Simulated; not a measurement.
Reactions of AlBClH$_{4}$N (`B[NH][AlH][Cl]`).

Gas-phase electronic energies from the program, PBE0-D4/def2-TZVP geometries. CCSD(T)/CBS adds triple-zeta CCSD(T) − MP2 to the extrapolated MP2 energy (def2 sets, frozen cores). This one scheme is used for every species, atoms too. Double bonds are as drawn, so ΔE can hold a change between cis and trans. DFT in def2-TZVPP. No spin–orbit coupling; open shells (•) take unrestricted orbitals. Spin–orbit coupling would lower the free atoms: a little for Al, B, Cl. One conformer a species, not always the lowest. Close contacts that the SMILES don't draw, and that count in the energies: H···Al 1.99 Å in `B[NH][AlH][Cl]`.

```tsv
reaction	B2PLYP (kcal/mol)	ωB97M-V (kcal/mol)
`B[NH][AlH][Cl]` + `[SiH3]BO[SiH3]` → `BOB[SiH3]` + `[SiH3][NH][AlH][Cl]`	10.0	10.9
`B[NH][AlH][Cl]` + trisilane → `B[SiH2][SiH2][SiH3]` + `[NH2][AlH][Cl]`	32.6	33.5
`B[NH][AlH][Cl]` + `CBO` → `BBO` + `C[NH][AlH][Cl]`	56.9	58.6
`B[NH][AlH][Cl]` + `C[Si](O)(O)O` → `BO[Si](C)(O)O` + `[NH2][AlH][Cl]`	-4.9	-3.4
`B[NH][AlH][Cl]` + `OBS` → `SB[O][AlH][Cl]` + `BN`	-19.0	-16.8
`B[NH][AlH][Cl]` + CH₃OH → `B[NH][AlH][O]C` + HCl	7.3	7.9
`B[NH][AlH][Cl]` + `C/C=N/C` → `B/C=N/C` + `C[NH][AlH][Cl]`	42.4	44.0
`B[NH][AlH][Cl]` + `[CH3][AlH][OH]` → `B[O][AlH][CH3]` + `[NH2][AlH][Cl]`	-6.9	-5.0
`B[NH][AlH][Cl]` → Al• + B• + Cl• + 4 H• + N•	648.0	659.3
`B[NH][AlH][Cl]` + H₂ → `[AlH2][Cl]` + `BN`	11.6	13.1
```

Give the CCSD(T)/CBS values in the same order. (Best estimate.)

The program gave: 10.6, 32.4, 57.9, -3.3, -16.7, 8.2, 43.5, -4.7, 654.0, 14.2 kcal/mol.

Largest T1 diagnostic: 0.018, for Al•.

Wall-clock times of runs on species here (2 to 13 atoms): PBE0-D4/def2-TZVPP single point (24 runs), 0.05 to 8.5 s each on 2 to 4 threads, plus one NVIDIA H100 GPU for one of the runs; PBE0-D4/def2-TZVP vibrational analysis (22 runs), 0.15 s to 4.2 min each on 2 to 4 threads. They ran on various AMD EPYC, Arm Neoverse and Intel Xeon processors (where recorded). Some hosts and some GPUs were shared, so the times are rough. The program was a development build.
